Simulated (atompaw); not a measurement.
## Pseudopotential generation for O: PAW (atompaw), LDA (PW92), scalar-relativistic.

- Element: oxygen (O)
- Generator: atompaw 4.2.0.5
- Type: PAW
- Functional: LDA (PW92)
- Relativity: scalar-relativistic
- Frozen core: [He]
- Valence charge: 6
- Reference configuration: 2s2 2p4
- Partial waves: 2s (bound): rc 1.50 bohr; 2s channel at -1.15 Ry: rc 0.90 bohr; 2p (bound): rc 1.50 bohr; 2p channel at -0.15 Ry: rc 1.50 bohr; 3d channel at 0.5 Ry: rc 1.50 bohr; 3d channel at 0.85 Ry: rc 1.40 bohr
- Local potential: bessel scheme, radius 1.35 bohr
- Core correction: smooth core density matched at 0.75 bohr
- Augmentation charge: besselshape compensation charge, radius 1.50 bohr; PAW radius 1.50 bohr; waves and projectors: custom rrkj gramschmidtortho

All-electron outer shells of the reference configuration (LDA (PW92), scalar-relativistic, ld1.x):

```
shell  level (eV)  outermost node (bohr)  outermost maximum (bohr)
   1s     -510.87                      –                      0.13
   2s      -23.75                   0.28                      0.88
   2p       -9.20                      –                      0.82
```

Problem. Does this generation succeed?

Solution. No. atompaw 4.2.0.5 stopped with "atompaw: The overlap operator has at least one negative eigenvalue!": the overlap operator built from these waves and projectors is not positive definite.

The atompaw run behind this lasted 0.97 s of wall time on one thread (processor not recorded).
